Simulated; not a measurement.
Values are calculated unless marked as measured or tabulated.
Species: Rf IV. Configuration: [Hg] 5f14 6p5 7s1 7p1 (not the ground configuration).

Level of theory: Dirac Kohn-Sham, Wu-Cohen GGA, spin-unpolarised, spherical densities, finite nucleus; open shells fill j = l - 1/2 first; Fermi nuclear charge, rms radius 5.95 fm (estimated from 0.836 A^(1/3) + 0.57 fm) (a radial shooting solver on a logarithmic mesh with Libxc functionals).

Energy parts (eV):
part                       energy
total                 -1053293.29
kinetic                1397189.88
electron-nucleus      -2815701.83
Hartree                 381608.18
exchange-correlation    -16389.52

Orbitals (lengths in bohr, moments of r in powers of bohr; <r^-3> diverges for s and p1/2; r(max) is where P^2 peaks):
| orbital | occ. | eigenvalue (eV) | <r^-3> | r(max) | <1/r> | <r^4> |
|---|---|---|---|---|---|---|
| 1s1/2 | 2 | -157144.0 | - | 0.006358 | 155.8 | 9.897e-08 |
| 2s1/2 | 2 | -30856.91 | - | 0.03978 | 40.68 | 0.00001250 |
| 2p1/2 | 2 | -29951.31 | - | 0.02712 | 40.87 | 6.792e-06 |
| 2p3/2 | 4 | -22759.34 | 55710 | 0.03777 | 26.31 | 0.00001646 |
| 3s1/2 | 2 | -8107.415 | - | 0.1133 | 14.53 | 0.0004452 |
| 3p1/2 | 2 | -7676.866 | - | 0.1039 | 14.48 | 0.0003663 |
| 3p3/2 | 4 | -5967.777 | 14610 | 0.1247 | 10.61 | 0.0006947 |
| 3d3/2 | 4 | -5290.826 | 2631 | 0.09486 | 10.51 | 0.0004254 |
| 3d5/2 | 6 | -4973.315 | 1864 | 0.1002 | 9.848 | 0.0005050 |
| 4s1/2 | 2 | -2233.261 | - | 0.2510 | 6.222 | 0.008544 |
| 4p1/2 | 2 | -2028.779 | - | 0.2457 | 6.126 | 0.008393 |
| 4p3/2 | 4 | -1556.732 | 4121 | 0.2846 | 4.802 | 0.01469 |
| 4d3/2 | 4 | -1235.251 | 715.5 | 0.2708 | 4.632 | 0.01439 |
| 4d5/2 | 6 | -1153.576 | 490.6 | 0.2813 | 4.396 | 0.01660 |
| 4f5/2 | 6 | -730.0013 | 129.6 | 0.2329 | 4.168 | 0.01470 |
| 4f7/2 | 8 | -706.7955 | 119.1 | 0.2374 | 4.080 | 0.01572 |
| 5s1/2 | 2 | -554.5698 | - | 0.5065 | 2.846 | 0.1337 |
| 5p1/2 | 2 | -467.5703 | - | 0.5145 | 2.737 | 0.1512 |
| 5p3/2 | 4 | -340.9565 | 1097 | 0.5905 | 2.223 | 0.2688 |
| 5d3/2 | 4 | -213.8432 | 165.8 | 0.6197 | 2.006 | 0.3949 |
| 5d5/2 | 6 | -195.3611 | 111.1 | 0.6429 | 1.909 | 0.4649 |
| 5f5/2 | 6 | -52.8892 | 17.79 | 0.7350 | 1.440 | 1.864 |
| 5f7/2 | 8 | -49.8514 | 15.87 | 0.7506 | 1.399 | 2.114 |
| 6s1/2 | 2 | -110.5607 | - | 1.047 | 1.200 | 2.945 |
| 6p1/2 | 2 | -83.0738 | - | 1.121 | 1.084 | 4.345 |
| 6p3/2 | 3 | -61.4950 | 175.7 | 1.327 | 0.8728 | 8.863 |
| 6d3/2 | 0 | -31.3009 | 15.65 | 1.678 | 0.6389 | 31.08 |
| 6d5/2 | 0 | -29.5962 | 10.19 | 1.762 | 0.6063 | 37.25 |
| 6f5/2 | 0 | -11.2278 | 0.5409 | 3.498 | 0.2969 | 540.3 |
| 6f7/2 | 0 | -11.1348 | 0.5198 | 3.544 | 0.2942 | 562.4 |
| 7s1/2 | 1 | -30.4068 | - | 2.421 | 0.4871 | 81.34 |
| 7p1/2 | 1 | -23.8054 | - | 2.753 | 0.4255 | 138.2 |
| 7p3/2 | 0 | -20.1591 | 32.38 | 3.184 | 0.3692 | 236.6 |

The highest occupied level is 7p1/2 at -23.805 eV. The configuration is held as typed, so some empty levels lie below it. Summed over all electrons, <r^2> = 57.46 bohr^2, which gives a Langevin (diamagnetic) susceptibility term of -45.5 x 10^-6 cm^3/mol. The density falls to 0.001 e/bohr^3 at r = 4.22 bohr. The electron density at the nucleus is 1.717e+07 e/bohr^3.

Time and hardware: the calculation behind this needed 0.3 s on one thread (processor not recorded).
